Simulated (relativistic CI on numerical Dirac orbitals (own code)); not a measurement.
**Radial parameters of Hs LXIII**

Calculated at this level of theory: Dirac-Coulomb-Breit CI, orbitals from a KLI potential per configuration, model QED, unscaled Slater integrals (own radial code, finite nucleus).

Slater integrals F^k, G^k are unscaled and averaged over j, outside the closed core [Ar] 3d10; ζ comes from projecting the Hamiltonian with its Breit term on Σ l·s of the shell.

- 4s²4p⁶4d⁹4f: ζ(4d) = 399720, F^2(4d,4f) = 397650, F^4(4d,4f) = 257220, G^1(4d,4f) = 383350, G^3(4d,4f) = 271250, G^5(4d,4f) = 201410, ζ(4f) = 89067 cm⁻¹; <r>(4d) = 0.2528, <r^2>(4d) = 0.0733, <r>(4f) = 0.2315, <r^2>(4f) = 0.06052 (bohr units).
- 4s²4p⁵4d¹⁰4f: ζ(4p) = 3.7378e+06, F^2(4p,4f) = 405970, G^2(4p,4f) = 310970, G^4(4p,4f) = 230790, ζ(4f) = 88849 cm⁻¹; <r>(4p) = 0.249, <r^2>(4p) = 0.07079, <r>(4f) = 0.2315, <r^2>(4f) = 0.06052 (bohr units).
- 4s4p⁶4d¹⁰4f: G^3(4s,4f) = 298050, ζ(4f) = 89533 cm⁻¹; <r>(4s) = 0.232, <r^2>(4s) = 0.06093, <r>(4f) = 0.2314, <r^2>(4f) = 0.06045 (bohr units).

Averages of the first 10 configurations, taken without configuration mixing, which lowers the lowest level and can move excited configurations by several eV; other configurations of the list can lie among them:

| Configuration | Parity | States | Average energy above the lowest level (eV) |
| --- | --- | --- | --- |
| 4s²4p⁶4d¹⁰ | even | 1 | 0.2 |
| 4s²4p⁶4d⁹4f | odd | 140 | 445.1 |
| 4s²4p⁵4d¹⁰4f | even | 84 | 1093.2 |
| 4s4p⁶4d¹⁰4f | odd | 28 | 1783.0 |
| 4s²4p⁶4d⁹5s | even | 20 | 1196.9 |
| 4s²4p⁶4d⁹5p | odd | 60 | 1497.1 |
| 4s²4p⁶4d⁹5d | even | 100 | 1782.6 |
| 4s²4p⁵4d¹⁰5s | odd | 12 | 1846.6 |
| 4p⁶4d¹⁰4f² | even | 91 | 3570.9 |
| 4p⁶4d⁹4f³ | odd | 3640 | 4017.3 |

Run time: the run behind this took 3.4 s of wall time on one thread of Arm Neoverse N1. The host was shared with other jobs.
